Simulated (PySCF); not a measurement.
Cd(iPr)(SH), C₃H₈CdS, SMILES C[CH](C)[Cd][SH] (PBE0/def2-SVP optimised geometry):

```
13

Cd     0.686    -0.638     0.000
C     -1.457    -0.634    -0.015
C     -2.019    -1.173    -1.326
C     -2.030     0.736     0.333
H     -1.724    -1.338     0.794
H     -3.124    -1.221    -1.289
H     -1.761    -0.531    -2.185
H     -1.658    -2.188    -1.557
H     -1.679     1.108     1.308
H     -3.136     0.698     0.378
H     -1.772     1.498    -0.421
S      3.055    -0.638     0.000
H      3.136    -1.498     1.041
```

Computed with PBE0/def2-TZVP, def2 effective core potentials past Kr in PySCF.

### Question
What are the frontier orbital energies and the dipole moment?

### Answer
HOMO-2 -8.52 eV, HOMO-1 -6.86 eV, HOMO -6.81 eV, LUMO -0.61 eV, LUMO+1 -0.54 eV; dipole moment 2.58 D.

On the same geometry PySCF with PBE/def2-TZVP, def2 effective core potentials past Kr gives HOMO-2 -7.40 eV, HOMO-1 -5.87 eV, HOMO -5.63 eV, LUMO -1.40 eV, LUMO+1 -1.23 eV; dipole moment 2.54 D.
